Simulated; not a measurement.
The numbers below are computed, except where a source is named.
Question: Valence configurations of At2+. Code: a radial shooting solver on a logarithmic mesh with Libxc functionals. Model: non-relativistic Kohn-Sham, TPSS, spin-unpolarised, spherical densities, point nucleus; meta-GGA in the generalised Kohn-Sham scheme; relativity is left out, which matters for an element this heavy. Order these by energy: [Xe] 4f14 5d9 6s2 6p4; [Hg] 6p3; [Xe] 4f14 5d10 6s1.5 6p3.5; [Xe] 4f14 5d10 6s1 6p4; [Xe] 4f14 5d9 6s1 6p5; [Xe] 4f14 5d9.5 6s2 6p3.5; [Xe] 4f13 5d10 6s2 6p4; [Xe] 4f14 5d8 6s2 6p5; [Xe] 4f12 5d10 6s2 6p5; [Xe] 4f13 5d9 6s1 6p6.

Answer: From the lowest, in eV above it: [Hg] 6p3 0.000; [Xe] 4f14 5d10 6s1.5 6p3.5 4.631; [Xe] 4f14 5d10 6s1 6p4 9.278; [Xe] 4f14 5d9.5 6s2 6p3.5 20.795; [Xe] 4f14 5d9 6s2 6p4 42.555; [Xe] 4f14 5d9 6s1 6p5 52.335; [Xe] 4f14 5d8 6s2 6p5 88.946; [Xe] 4f13 5d10 6s2 6p4 225.75; [Xe] 4f13 5d9 6s1 6p6 284.75; [Xe] 4f12 5d10 6s2 6p5 473.42. NIST lists [Hg] 6p3 as the ground configuration; this level of theory agrees among the configurations tried. The energies are those of spherical spin-averaged densities, not of single terms. Relativity is left out, which favours d and f over s occupation in heavy atoms.

Run times: 10 timed runs behind this needed 0.14 to 0.19 s of wall time each (median 0.16 s), on one thread (processor not recorded).
